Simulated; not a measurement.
Reactions of CH5BrO2Si (`CO[SiH](O)Br`).

Isolated molecules relaxed with PBE0-D4/def2-TZVP; ΔE leaves out vibrations. CCSD(T)/CBS adds triple-zeta CCSD(T) − MP2 to the extrapolated MP2 energy (def2 sets, frozen cores). This one scheme is used for every species. DFT in def2-TZVPP. def2 core potentials past Kr. For Br, Ge, Sc, Sn outer-core shells are correlated without core-valence functions, which leaves a few kJ/mol of doubt a bond. Scalar relativity is left out up to krypton. Each species was taken in one conformer, which may not be the lowest.

```
                                                                     reaction  ωB97X-V (kcal/mol)  PBE0-D4 (kcal/mol)  CCSD(T)/CBS(def2) (kcal/mol)
                        `CO[SiH](O)Br` + `C=CN=C` → `C=N[SiH](O)Br` + `C=COC`                17.4                17.8                          19.2
                          `CO[SiH](O)Br` + `C#CNC` → `CN[SiH](O)Br` + `C#COC`                19.3                19.2                          19.8
                                `CO[SiH](O)Br` + `CF` → `CO[SiH](C)O` + `FBr`                58.7                59.6                          60.6
                 `CO[SiH](O)Br` + `[OH][SnH3]` → `O[SiH](O)Br` + `C[O][SnH3]`                 1.0                 0.7                           0.8
              `CO[SiH](O)Br` + `C=N[SiH2]Cl` → `CO[SiH](O)Cl` + `C=N[SiH2]Br`                 2.0                 2.2                           2.0
                  `CO[SiH](O)Br` + `CC[SiH2]S` → `CCC[SiH2]S` + `O[SiH](O)Br`               -12.3               -13.3                         -13.8
`CO[SiH](O)Br` + `[OH][Sc]([OH])[Cl]` → `O[SiH](Cl)Br` + `C[O][Sc]([OH])[OH]`                15.2                14.3                          14.4
  `CO[SiH](O)Br` + `C[C]1=[CH][GeH2]1` → `C[SiH](O)Br` + `CO[C]1=[CH][GeH2]1`                28.6                27.2                          30.8
               `CO[SiH](O)Br` + `[NH2][AlH2]` → `C[NH][AlH2]` + `O[SiH](O)Br`                -2.1                -3.1                          -2.5
                                 `CO[SiH](O)Br` + NH₃ → `N[SiH](O)Br` + CH₃OH                11.4                10.6                          11.7
```

Largest T1 diagnostic: 0.016, for `C[O][Sc]([OH])[OH]`.

Wall times of runs on species here (2 to 15 atoms): PBE0-D4/def2-TZVPP single point (29 runs), 0.45 to 13 s each on 2 to 4 threads, plus one NVIDIA H100 GPU for 2 of the runs; wB97X-V/def2-TZVPP single point (29 runs), 1.1 to 14 s each on 2 to 4 threads, plus one NVIDIA H100 GPU for 2 of the runs; CCSD(T)/def2-TZVPP single point (29 runs), 1.4 s to 4.7 min each on 2 to 4 threads, plus one NVIDIA H100 GPU for 5 of the runs; PBE0-D4/def2-TZVP vibrational analysis (20 runs), 7 s to 2.6 min each on 2 to 4 threads. They ran on various AMD EPYC, Arm Neoverse and Intel Xeon processors (where recorded). Some hosts and some GPUs were shared, and the program was a development build.
